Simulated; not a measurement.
Several starts with the same atoms were relaxed. AsH5. Multiplicity 1 throughout.

Method: frozen-core CCSD(T)/def2-TZVP, restricted.

```json
[
 {"": "A", "start": "pentagonal planar", "first stationary point": "minimum", "final structure": "same bonds, trigonal bipyramidal", "point group": "D3h", "ΔE (kcal/mol)": "0.0"},
 {"": "B", "start": "square pyramidal", "first stationary point": "first-order saddle (C4v; square pyramidal; against the end: As–H 1.50/1.57 against 1.53/1.59 Å; sorted bond angles differing by up to 39°)", "final structure": "same bonds, trigonal bipyramidal", "point group": "D3h", "ΔE (kcal/mol)": "0.0"},
 {"": "C", "start": "trigonal bipyramidal", "first stationary point": "minimum", "final structure": "same bonds, trigonal bipyramidal", "point group": "D3h", "ΔE (kcal/mol)": "0.0"}
]
```

A symmetric start tends to keep its symmetry and may stop on a saddle point; such points were followed down their imaginary modes. ΔE is the electronic energy of the final structure above the lowest one found. Bonds are judged by distance (1.2 times the sum of covalent radii, 1.32 for bridging hydrogen, 1.5 where pieces are held stiffly; atoms across a flat four-ring of two O, N, S or halogen bridges, and doubly bridged s-block atoms, are not joined). A few starts can't show that the lowest structure is among them.
A: The run left the plane of its flat start without a push: numerical noise or an electronic solution of lower symmetry broke it.
